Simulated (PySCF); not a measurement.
Isomers of C5H6F2O side by side.

PySCF, wB97X-D/def2-SVPD, density fitting, gas phase; each molecule at its own PBE0-D3(BJ)/def2-SVP geometry, one conformer. Singlet excitations by full TDDFT with frozen cores, triplets by Tamm–Dancoff TDDFT and ionisation energies by ΔSCF, from the lowest of the holes tried. 

Torsions of the conformers computed, which needn't be the lowest (atom-mapped SMILES):
- `[F:1][CH:2]([F:3])/[CH:4]=[CH:5]/[C@@H:6]1[CH2:7][O:8]1`: F1–C2–C4–C5 5°, C4–C5–C6–C7 69°
- `[F:1][CH2:2][C:3]1=[CH:4][CH2:5][O:6][C@H:7]1[F:8]`: F1–C2–C3–C4 3°
- `[CH2:1]=[C:2]=[CH:3][CH2:4][O:5][CH:6]([F:7])[F:8]`: C2–C3–C4–O5 -124°, C3–C4–O5–C6 70°, C4–O5–C6–F7 70°
- `[F:1][CH:2]([F:3])/[CH:4]=[CH:5]\[C@@H:6]1[CH2:7][O:8]1`: F1–C2–C4–C5 157°, C4–C5–C6–C7 61°
- `[F:1][CH:2]([F:3])[O:4][C@:5]12[CH2:6][C@H:7]1[CH2:8]2`: F1–C2–O4–C5 170°, C2–O4–C5–C6 -102°
- `[CH2:1]=[C:2]1[CH2:3][C@@H:4]1[O:5][CH:6]([F:7])[F:8]`: C3–C4–O5–C6 -149°, C4–O5–C6–F7 78°
- `[CH2:1]=[CH:2]/[CH:3]=[CH:4]\[O:5][CH:6]([F:7])[F:8]`: C1–C2–C3–C4 179°, C3–C4–O5–C6 165°, C4–O5–C6–F7 166°
- `[F:1][CH:2]([F:3])[C@H:4]1[CH:5]=[CH:6][CH2:7][O:8]1`: F1–C2–C4–C5 -52°

Reference: `FC(F)/C=C/[C@@H]1CO1`, with HOMO energy -9.71 eV, LUMO energy 1.13 eV, lowest singlet excitation 6.74 eV, lowest triplet excitation 4.31 eV, mean polarisability 64.6 au, dipole moment 1.96 D and vertical ionisation energy 9.97 eV.

Changes against it:

```
             molecule  Δ electronic energy (kcal/mol)  Δ HOMO energy (eV)  Δ LUMO energy (eV)  Δ lowest singlet excitation (eV)  Δ lowest triplet excitation (eV)  Δ mean polarisability (au)  Δ dipole moment (D)  Δ vertical ionisation energy (eV)
FC(F)O[C@]12C[C@H]1C2                           +11.2               +0.39               +1.21                             +0.82                             +2.48                        -3.3                +0.37                              -0.37
   C=C1C[C@@H]1OC(F)F                            +6.2               -0.08               +0.10                             -0.52                             -0.01                        +1.1                +0.86                              +0.12
       C=C/C=C\OC(F)F                           -12.8               +1.31               -0.38                             -1.15                             -1.18                       +11.2                +0.30                              -1.36
    FC(F)[C@H]1C=CCO1                           -21.4               +0.58               +0.54                             -0.31                             +0.09                        -2.8                -0.12                              -0.53
```

Rows whose labels were lost:

```csv
row,Δ electronic energy (kcal/mol),Δ HOMO energy (eV),Δ LUMO energy (eV),Δ lowest singlet excitation (eV),Δ lowest triplet excitation (eV),Δ mean polarisability (au),Δ dipole moment (D),Δ vertical ionisation energy (eV)
P,-23.2,+0.05,+0.30,+0.28,+0.14,-2.3,-0.47,-0.02
Q,+1.5,-0.21,+0.38,-0.78,+0.33,+5.5,+1.33,+0.21
R,+2.1,-0.05,-0.20,-0.19,-0.16,-1.0,+1.55,+0.05
```

Task: Which row belongs to which of `FCC1=CCO[C@H]1F`, `C=C=CCOC(F)F` and `FC(F)/C=C\[C@@H]1CO1`?

Result: P = `FCC1=CCO[C@H]1F`, Q = `C=C=CCOC(F)F` and R = `FC(F)/C=C\[C@@H]1CO1`. P and Q are told apart most clearly by the electronic energy (-23.2 against +1.5 kcal/mol); P and R are told apart most clearly by the electronic energy (-23.2 against +2.1 kcal/mol); Q and R are told apart most clearly by the mean polarisability (+5.5 against -1.0 au).

Task: Which row has the smallest HOMO–LUMO gap and which the largest, and does the HOMO or the LUMO shift more there?

Result: Smallest, counted from the reference: `C=C/C=C\OC(F)F`, -1.69 eV (HOMO +1.31, LUMO -0.38), the larger shift being that of the HOMO. Largest: `FC(F)O[C@]12C[C@H]1C2`, +0.82 eV (HOMO +0.39, LUMO +1.21), the larger shift being that of the LUMO.

wB97X-D is run here without its empirical dispersion term; that term would change no orbital, density or response property at a fixed geometry.

Run times: 8 timed runs behind this (TDDFT wB97X-D/def2-SVPD; inputs of 14 atoms) took 56 s to 3.1 min of wall time each (median 2.2 min), on one thread (processor not recorded).
